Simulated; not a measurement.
Results of a calculation; reference values are marked as such.
All-electron atom: Mt in [Rn] 5f14 6d7 7s2 (a chosen configuration; the ground configuration is not known).

Level of theory: Dirac Kohn-Sham, PBE, spin-unpolarised, spherical densities, point nucleus; open shells fill j = l - 1/2 first (a radial shooting solver on a logarithmic mesh with Libxc functionals).

Energy parts (eV):
total: -1199147.12
kinetic: 1693739.62
electron-nucleus: -3305855.62
Hartree: 431126.37
exchange-correlation: -18157.49

Orbitals (lengths in bohr, moments of r in powers of bohr; <r^-3> diverges for s and p1/2):
| orbital | occ. | eigenvalue (eV) | <r^4> | <r^-3> | <1/r> | <r> | small-component weight |
|---|---|---|---|---|---|---|---|
| 1s1/2 | 2 | -178935.5 | 7.271e-08 | - | 178.2 | 0.01026 | 1.95e-01 |
| 2s1/2 | 2 | -35874.96 | 8.913e-06 | - | 47.15 | 0.04220 | 4.76e-02 |
| 2p1/2 | 2 | -34716.53 | 4.789e-06 | - | 46.77 | 0.03314 | 4.77e-02 |
| 2p3/2 | 4 | -25379.09 | 0.00001329 | 66660 | 27.82 | 0.04605 | 3.67e-02 |
| 3s1/2 | 2 | -9524.817 | 0.0003210 | - | 16.53 | 0.1116 | 1.66e-02 |
| 3p1/2 | 2 | -9011.347 | 0.0002637 | - | 16.35 | 0.1037 | 1.66e-02 |
| 3p3/2 | 4 | -6766.640 | 0.0005506 | 17880 | 11.29 | 0.1268 | 1.33e-02 |
| 3d3/2 | 4 | -6036.025 | 0.0003333 | 3232 | 11.20 | 0.1082 | 1.32e-02 |
| 3d5/2 | 6 | -5641.455 | 0.0004028 | 2203 | 10.41 | 0.1145 | 1.25e-02 |
| 4s1/2 | 2 | -2671.232 | 0.006083 | - | 7.020 | 0.2399 | 6.42e-03 |
| 4p1/2 | 2 | -2431.691 | 0.005960 | - | 6.874 | 0.2362 | 6.30e-03 |
| 4p3/2 | 4 | -1799.396 | 0.01126 | 5169 | 5.157 | 0.2786 | 5.04e-03 |
| 4d3/2 | 4 | -1447.178 | 0.01079 | 909.3 | 4.989 | 0.2704 | 4.81e-03 |
| 4d5/2 | 6 | -1342.704 | 0.01260 | 598.2 | 4.710 | 0.2818 | 4.55e-03 |
| 4f5/2 | 6 | -879.6398 | 0.01060 | 161.1 | 4.491 | 0.2616 | 4.19e-03 |
| 4f7/2 | 8 | -849.2713 | 0.01140 | 146.7 | 4.387 | 0.2669 | 4.08e-03 |
| 5s1/2 | 2 | -668.2682 | 0.09080 | - | 3.220 | 0.4778 | 2.38e-03 |
| 5p1/2 | 2 | -565.0769 | 0.1014 | - | 3.093 | 0.4882 | 2.26e-03 |
| 5p3/2 | 4 | -388.5284 | 0.1921 | 1434 | 2.428 | 0.5732 | 1.75e-03 |
| 5d3/2 | 4 | -244.0458 | 0.2640 | 225.0 | 2.220 | 0.6110 | 1.51e-03 |
| 5d5/2 | 6 | -218.8223 | 0.3128 | 144.7 | 2.105 | 0.6373 | 1.41e-03 |
| 6s1/2 | 2 | -111.6179 | 1.752 | - | 1.397 | 0.9990 | 6.65e-04 |
| 6p1/2 | 2 | -76.7907 | 2.493 | - | 1.272 | 1.081 | 5.66e-04 |
| 5f5/2 | 6 | -51.3417 | 0.8363 | 27.06 | 1.699 | 0.7684 | 9.67e-04 |
| 5f7/2 | 8 | -46.4367 | 0.9351 | 24.09 | 1.654 | 0.7881 | 9.26e-04 |
| 6p3/2 | 4 | -43.2495 | 5.899 | 251.0 | 0.9825 | 1.331 | 3.75e-04 |
| 7s1/2 | 2 | -8.0921 | 108.9 | - | 0.4749 | 2.694 | 8.63e-05 |
| 6d3/2 | 4 | -6.9958 | 34.54 | 20.68 | 0.6865 | 1.901 | 1.83e-04 |
| 6d5/2 | 3 | -4.8286 | 55.05 | 11.76 | 0.6246 | 2.093 | 1.52e-04 |
| 7p1/2 | 0 | -2.4357 | 464.1 | - | 0.3476 | 3.679 | 4.33e-05 |

The highest occupied level is 6d5/2 at -4.829 eV. Summed over all electrons, <r^2> = 82.00 bohr^2, which gives a Langevin (diamagnetic) susceptibility term of -64.9 x 10^-6 cm^3/mol.

Time and hardware: the run behind this took 0.35 s of wall time on one thread (processor not recorded).
